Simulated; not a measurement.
Q: These are the eigenvalues of the occupied orbitals of an atom or ion with whole-number occupations (hartree). Calculated with a radial shooting solver on a logarithmic mesh with Libxc functionals: Dirac Kohn-Sham, PW91, spin-unpolarised, spherical densities, point nucleus.

1s1/2: -5948.435
2s1/2: -1173.167
2p1/2: -1134.691
2p3/2: -855.5739
3s1/2: -309.1752
3p1/2: -291.9513
3p3/2: -225.4373
3d3/2: -200.1720
3d5/2: -187.9764
4s1/2: -85.81361
4p1/2: -77.81804
4p3/2: -59.36931
4d3/2: -47.33202
4d5/2: -44.17582
4f5/2: -28.32178
4f7/2: -27.42052
5s1/2: -21.67506
5p1/2: -18.29705
5p3/2: -13.30885
5d3/2: -8.51220
5d5/2: -7.78848
6s1/2: -4.53456
6p1/2: -3.46327
6p3/2: -2.60086
5f5/2: -2.37267
5f7/2: -2.24927
6d3/2: -1.44172
6d5/2: -1.37250

Which element is it, and in what charge state? The configuration may be excited. Open shells, if any, are shared by 2j + 1.

A: Z = 105, dubnium, charge +4: Db4+ in [Rn] 5f14 6d1. The list shows which subshells hold electrons but not how many an open one holds; the 1s level, -5948.4 hartree, gives Z - s = 109.1 by -(Z - s)^2/2, which with screening and relativity narrows Z to a few neighbours, and the depths of the outer levels then fix element, charge and occupations together.

The run behind this took 0.35 s of wall time on one thread (processor not recorded).
